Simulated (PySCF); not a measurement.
F3OSi (SMILES [O][Si](F)(F)F), doublet, at a GFN2-xTB geometry.

Input for PySCF:
```python
from pyscf import gto, scf, mp

mol = gto.M(
    atom='''
O     1.63806956   -0.17665341    0.19951219
Si    0.09099432   -0.00981305    0.01108285
F    -0.34921159    1.48117889   -0.30939957
F    -0.74988398   -0.42632996    1.29131116
F    -0.49851299   -0.88255894   -1.17649576
''',
    basis='6-31g**',
    spin=1,
    verbose=4,
)

mf = scf.UHF(mol)
mf.kernel()

pt = mp.MP2(mf, frozen=9)
pt.kernel()
print('E(MP2) = %.10f' % pt.e_tot)
mf.analyze()
```

### Question
Estimate the MP2 correlation energy that PySCF with MP2/6-31G** returns for this input.

### Answer
-0.7203 Eh

### Question
What number of basis functions does MP2/6-31G** give?

### Answer
74

These values belong to the state on which the SCF converged, which isn't shown to be the lowest.
